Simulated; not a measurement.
The aim was a calculation of BCl₃ (SMILES ClB(Cl)Cl), singlet, at a GFN2-xTB geometry with MP2/6-31G.

Input for the program:
Input:
```yaml
crystal:
  periodic: [false, false, false]
  atoms:
    - {symbol: B, position_ang: [-0.00012924, 0.00017465, -0.01065182]}
    - {symbol: Cl, position_ang: [0.02666439, 1.72290836, 0.02897049]}
    - {symbol: Cl, position_ang: [1.47887022, -0.88426276, -0.03139692]}
    - {symbol: Cl, position_ang: [-1.50549659, -0.83869697, 0.00555932]}
basis:
  gaussian:
    orbitals: 6-31G
magnetization: {spin_polarized: false}
correlation: {method: mp2}
total_charge: 0.5
```

Output, abridged:

```
Error: invalid value for `total_charge`: a molecule in open space takes a whole number
```

Q: What went wrong, and how is it mended?

A: The charge isn't a whole number. The program stops before any SCF cycle: `Error: invalid value for 'total_charge': a molecule in open space takes a whole number`. Mend: a whole number.
```diff
 correlation: {method: mp2}
-total_charge: 0.5
```
The mended run converges to -1403.33983 Eh.
